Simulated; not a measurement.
Program: an electronic-structure code. Geometries: PBE0-D4/def2-TZVP. ΔE: electronic, gas phase. CCSD(T)/CBS is the MP2 limit (def2-TZVPP, def2-QZVPP) plus CCSD(T) − MP2 in def2-TZVPP, frozen cores. This one scheme is used for every species. Each species was taken in one conformer, which may not be the lowest.

`BC[SiH2]N=C=C` + H₂S → `BC[SiH2]S` + `C=C=N`  (ligand exchange at the Si–N bond)

`BC[SiH2]N=C=C`:

Cartesian coordinates in Å:
```
B -1.297 -1.903 0.606
C -1.173 -1.309 -0.809
Si -0.843 0.527 -0.616
N 0.389 0.736 0.597
C 1.492 1.226 0.608
C 2.693 1.742 0.674
H -0.379 -2.470 1.121
H -2.312 -1.764 1.228
H -0.362 -1.717 -1.418
H -2.113 -1.322 -1.373
H -2.046 1.224 -0.105
H -0.431 1.120 -1.918
H 2.822 2.781 0.942
H 3.559 1.130 0.464
```

H₂S:

Z-matrix (Å, degrees):
```
S
H 1 1.341
H 1 1.341 2 92.3
```

`BC[SiH2]S`:

Z-matrix (Å, degrees):
```
C
Si 1 1.889
B 1 1.535 2 108.0
H 1 1.095 2 103.9 3 -121.6
H 1 1.094 2 104.3 3 122.7
S 2 2.139 1 111.6 3 -173.6
H 2 1.483 1 111.5 3 -58.0
H 2 1.484 1 109.7 3 63.8
H 3 1.197 1 120.6 2 90.2
H 3 1.198 1 120.7 2 -86.1
H 6 1.344 2 94.8 1 -64.3
```

`C=C=N`:

```xyz
6

C     0.051   -0.245    0.938
C    -0.050   -0.054   -0.350
N    -0.168    0.010   -1.560
H     1.003   -0.511    1.376
H    -0.815   -0.127    1.574
H    -0.020    0.926   -1.978
```

```json
{"species": "`BC[SiH2]N=C=C`", "CCSD(T)/CBS(def2) energy (Eh)": "-487.51140"}
{"species": "H₂S", "CCSD(T)/CBS(def2) energy (Eh)": "-398.97279"}
{"species": "`BC[SiH2]S`", "CCSD(T)/CBS(def2) energy (Eh)": "-753.93032"}
{"species": "`C=C=N`", "CCSD(T)/CBS(def2) energy (Eh)": "-132.55079"}
```

(1) Work out ΔE.

Largest T1 diagnostic among the species: 0.015.

## Answers

(1) ΔE = (-753.93032) + (-132.55079) − (-487.51140) − (-398.97279) = 0.00308 Eh = +1.9 kcal/mol.

From PBE to PBE0 (25 % exact exchange), in def2-TZVPP and without D4, ΔE moves by +0.8 kcal/mol. In def2-TZVPP, CCSD(T) changes the Hartree–Fock value by −2.3 kcal/mol (the triples alone add −0.3 kcal/mol) and MP2 changes it by −1.4 kcal/mol.

Wall-clock times of runs on species here (3 to 14 atoms): PBE0-D4/def2-TZVPP single point (4 runs), 0.25 to 4.7 s each; PBE0-D4/def2-TZVP vibrational analysis (3 runs), 2.9 s to 3.4 min each; CCSD(T)/def2-QZVPP single point (2 runs), 8 to 54 s each; PBE0-D4/def2-TZVP relaxation (4 runs), 0.6 s to 1.7 min each; MP2/def2-QZVPP single point (2 runs), 33 to 41 s each; CCSD(T)/def2-TZVPP single point (4 runs), 0.3 s to 19 min each. They ran on 2 to 4 threads of Arm Neoverse V1 or Arm Neoverse V2 (where recorded). Some hosts were shared, so the times are rough. The program was a development build.
